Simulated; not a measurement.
The numbers below are computed, except where a source is named.
Q: Species: Fl. Configuration: [Rn] 5f14 6d10 7s1 7p3 (a chosen configuration; the ground configuration is not known). Level of theory: Dirac Kohn-Sham, B86b exchange with PBE correlation, spin-unpolarised, spherical densities, point nucleus; open shells are shared between the two j in proportion to 2j + 1 (a radial shooting solver on a logarithmic mesh with Libxc functionals). Some entries of the table are withheld. Estimate them.

orbital,occ.,eigenvalue (eV),<r^2> (bohr^2)
1s1/2,2,-202993.3,0.0001293
2s1/2,2,-41644.63,0.001835
2p1/2,2,-40319.14,0.001181
2p3/2,4,-28209.72,0.002336
3s1/2,2,-11195.41,0.01225
3p1/2,2,-10617.68,0.01074
3p3/2,4,-7677.347,0.01675
3d3/2,4,-6890.960,0.01223
3d5/2,6,-6405.533,0.01373
4s1/2,2,-3228.166,0.05521
4p1/2,2,(1),0.05375
4p3/2,4,(2),0.07783
4d3/2,4,-1731.093,0.07362
4d5/2,6,-1599.170,0.08033
4f5/2,6,-1095.990,0.06835
4f7/2,8,-1056.958,0.07128
5s1/2,2,-855.1910,0.2125
5p1/2,2,-736.2409,(3)
5p3/2,4,-492.1242,(4)
5d3/2,4,-329.4674,0.3534
5d5/2,6,-295.7096,0.3859
6s1/2,2,-165.0843,0.8640
6p1/2,2,-121.8946,0.9851
5f5/2,6,-102.8404,0.5156
5f7/2,8,-95.4826,0.5404
6p3/2,4,-68.8444,1.522
6d3/2,4,-21.3769,2.499
7s1/2,1,-17.0400,5.105
6d5/2,6,-17.0044,2.892
7p1/2,1,-7.8324,7.855
7p3/2,2,-3.2218,16.25

A: 
(1) 4p1/2 eigenvalue (eV): -2957.770
(2) 4p3/2 eigenvalue (eV): -2115.083
(3) 5p1/2 <r^2> (bohr^2): 0.2210
(4) 5p3/2 <r^2> (bohr^2): 0.3157

The calculation behind this needed 0.27 s (wall time) on one thread (processor not recorded).
